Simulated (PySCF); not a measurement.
Species: trimethyl phosphate, C₃H₉O₄P.
SMILES: `O(P(OC)(=O)OC)C`

Torsions of this conformer, `[CH3:1][O:2][P:3](=[O:4])([O:5][CH3:6])[O:7][CH3:8]`: C1–O2–P3–O4 -42°, O2–P3–O5–C6 81°, O2–P3–O7–C8 -170°.

The closed-shell ground state was solved at several levels (PySCF, density fitting, gas phase, non-relativistic). One conformer (not necessarily the lowest) at the PBE0-D3(BJ)/def2-SVP geometry, without solvent, vibrations or thermal averaging.

```csv
level,basis functions,total energy (Eh),HOMO (eV),LUMO (eV),gap (eV),dipole (D)
PBE0/pcSseg-1,188,-761.4039,-8.34,1.35,9.69,0.77
CAM-B3LYP/def2-SVPD,248,-761.5101,-9.98,1.11,11.09,1.03
```

Q: What might KT3/pcSseg-1 (188 basis functions) give for the same quantities?

A: Total energy -770.3808 Eh, HOMO -6.80 eV, LUMO 0.26 eV, gap 7.06 eV, dipole 0.80 D.

Q: Over all these levels, which gives the widest orbital gap and which the narrowest?

A: CAM-B3LYP/def2-SVPD (range-separated hybrid) has the widest, 11.09 eV, and KT3/pcSseg-1 (GGA) the narrowest, 7.06 eV. Functional and basis both differ between the two, so the spread mixes both effects.

Q: How far do the dipole and the HOMO energy spread over the levels?

A: The dipole runs from 0.77 to 1.03 D (mean 0.87 D) and the HOMO from -9.98 to -6.80 eV.

Wall-clock times with 17 atoms in the input: PBE0/pcSseg-1 NMR shielding, 32 s; KT3/pcSseg-1 NMR shielding, 44 s; TDDFT CAM-B3LYP/def2-SVPD, 6.2 min. They ran on one thread of Intel Xeon Platinum 8375C. Each time covers all that its run computed. The hosts were shared with other jobs.
